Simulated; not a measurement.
One change: `ClB[CH2][SnH3]` becomes `ClBCCl`.

PBE0-D4/def2-TZVP geometries, multiplicity 1. Each molecule was computed in one conformer, which needn't be the lowest.

Elements past krypton have def2 core potentials.

| property | `ClB[CH2][SnH3]` |
| --- | --- |
| LUMO energy (B3LYP/def2-TZVPP) / eV | -1.42 |
| LUMO energy (ωB97M-V/def2-TZVPP) / eV | 0.64 |
| LUMO energy (PBE/def2-TZVPP) / eV | -2.12 |
| size of the dipole moment (B3LYP/def2-TZVPP) / D | 1.82 |
| HOMO–LUMO gap (PBE0/def2-TZVPP) / eV | 7.00 |
| size of the dipole moment (PBE/def2-TZVPP) / D | 1.80 |

Q: What does the change do to each property? (Estimate.)

A: The calculation gave: 
```tsv
property	`ClBCCl`	shift
LUMO energy (B3LYP/def2-TZVPP) / eV	-1.83	-0.41
LUMO energy (ωB97M-V/def2-TZVPP) / eV	0.40	-0.24
LUMO energy (PBE/def2-TZVPP) / eV	-2.60	-0.48
size of the dipole moment (B3LYP/def2-TZVPP) / D	1.66	-0.16
HOMO–LUMO gap (PBE0/def2-TZVPP) / eV	6.81	-0.19
size of the dipole moment (PBE/def2-TZVPP) / D	1.55	-0.25
```

With PBE0 the HOMO falls by 0.22 eV and the LUMO falls by 0.41 eV, so the gap narrows by about 0.19 eV. PBE moves the HOMO by -0.15 eV and ωB97M-V by -0.29 eV. Dipoles are sizes alone; their direction can turn.

B3LYP here is the variant with VWN-RPA as its local correlation; programs differ in this.

Positive LUMOs are unbound, so they and the gaps depend on the basis.

Wall-clock times of runs on species here (7 to 10 atoms): PBE0-D4/def2-TZVPP single point (2 runs), 2.9 to 3 s each on 2 to 4 threads; B97M-V/def2-TZVPP single point, 9.5 s on 2 threads; PBE0-D4/def2-TZVP relaxation (2 runs), 30 to 63 s each on 2 to 4 threads; PBE0-D4/def2-TZVP vibrational analysis, 95 s on 2 threads. The processor was Arm Neoverse V1. The hosts were shared, and the program was a development build.
